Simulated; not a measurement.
Reactions of CH5SSb (`S[CH2][SbH2]`).

Gas-phase electronic energies from the program, PBE0-D4/def2-TZVP geometries. CCSD(T)/CBS adds triple-zeta CCSD(T) − MP2 to the extrapolated MP2 energy (def2 sets, frozen cores). This one scheme is used for every species. DFT in def2-TZVPP. Elements past krypton have def2 core potentials. For Sb outer-core shells are correlated without core-valence functions, which leaves a few kJ/mol of doubt a bond. One conformer a species, not always the lowest.

| reaction | B2PLYP (kJ/mol) | CCSD(T)/CBS(def2) (kJ/mol) |
| --- | --- | --- |
| `S[CH2][SbH2]` + `BS` → `BSCS` + `[SbH3]` | 17 | 22 |
| `S[CH2][SbH2]` + H₂O → `[OH][SbH2]` + CH₃SH | -28 | -16 |
| `S[CH2][SbH2]` + `BO` → `O[BH][SbH2]` + CH₃SH | -32 | -30 |
| `S[CH2][SbH2]` + `FBF` → `FB(F)[CH2][SbH2]` + H₂S | -84 | -84 |
| `S[CH2][SbH2]` + `NC=O` → `O=C[NH][SbH2]` + CH₃SH | -29 | -26 |
| `S[CH2][SbH2]` + `OBCl` → `SCOBCl` + `[SbH3]` | 53 | 63 |

Largest T1 diagnostic: 0.017, for `O=C[NH][SbH2]`.

Wall-clock times of runs on species here: PBE0-D4/def2-TZVP vibrational analysis (15 runs), 0.8 s to 2.1 min each. They ran on 2 to 4 threads of various AMD EPYC, Arm Neoverse and Intel Xeon processors (where recorded). Some shared hosts; development build.
